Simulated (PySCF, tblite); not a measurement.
Isomers of C4H2F3OP, one GFN2-xTB conformer each. Single-point energies are computed at PBE0/pcSseg-1 (PySCF, gas phase, no added dispersion term), electronic only.

| SMILES | GFN2-xTB relative energy (kJ/mol) |
| --- | --- |
| FC(F)(F)c1occp1 | 11.3 |
| FC(F)(F)c1cocp1 | 0.0 |
| FC(F)(F)c1cpco1 | 21.7 |

Problem. What does PBE0/pcSseg-1 give for the same structures?

Solution. 
| SMILES | PBE0/pcSseg-1 E (Eh) | PBE0/pcSseg-1 (kJ/mol) | GFN2-xTB (kJ/mol) | point group |
| --- | --- | --- | --- | --- |
| FC(F)(F)c1cocp1 | -868.98818 | 0.0 | 0.0 | Cs |
| FC(F)(F)c1occp1 | -868.98653 | 4.3 | 11.3 | Cs |
| FC(F)(F)c1cpco1 | -868.98634 | 4.8 | 21.7 | Cs |

Both levels put the same isomer lowest; measured from each level's own lowest isomer, the values differ by up to 16.9 kJ/mol (FC(F)(F)c1cpco1: 21.7 against 4.8). Neighbours about 10 kJ/mol apart or less (FC(F)(F)c1cocp1 and FC(F)(F)c1occp1; FC(F)(F)c1occp1 and FC(F)(F)c1cpco1) can change places with a better method, another conformer or zero-point energy.

Problem. Which frontier levels, dipoles and rotational constants go with these structures?

Solution. 
```
         SMILES  HOMO (eV, PBE0/pcSseg-1)  LUMO (eV)  dipole (D)       A, B, C (MHz)
FC(F)(F)c1cocp1                     -7.58      -1.43        2.76   2723, 1056, 876.6
FC(F)(F)c1occp1                     -7.70      -1.83        3.41   2719, 1099, 905.2
FC(F)(F)c1cpco1                     -7.60      -1.51        1.66  3255, 900.9, 804.2
```

Problem. What happens when harmonic zero-point energies from GFN2-xTB frequencies are added?

Solution. 
```json
{"SMILES": "FC(F)(F)c1cocp1", "ZPE (kJ/mol)": "148.0", "electronic (kJ/mol)": "0.0", "with ZPE (kJ/mol)": "0.0"}
{"SMILES": "FC(F)(F)c1occp1", "ZPE (kJ/mol)": "148.0", "electronic (kJ/mol)": "4.3", "with ZPE (kJ/mol)": "4.3"}
{"SMILES": "FC(F)(F)c1cpco1", "ZPE (kJ/mol)": "147.7", "electronic (kJ/mol)": "4.8", "with ZPE (kJ/mol)": "4.5"}
```

The zero-point energies span 0.3 kJ/mol. The order is unchanged.

Problem. As an exercise, what shares would exp(−E/RT) give at 298.15 K from these electronic energies alone (no entropy, no degeneracies)?

Solution. RT = 2.479 kJ/mol: FC(F)(F)c1cocp1 76.0 %, FC(F)(F)c1occp1 13.2 %, FC(F)(F)c1cpco1 10.8 %.

Wall times with 11 atoms in the input, where recorded: PBE0/pcSseg-1 NMR shielding in PySCF (3 runs), 23 to 52 s each. They ran on one thread of Arm Neoverse V1 (where recorded). Each time covers all that its run computed. Some hosts were shared with other jobs, which can slow a run.
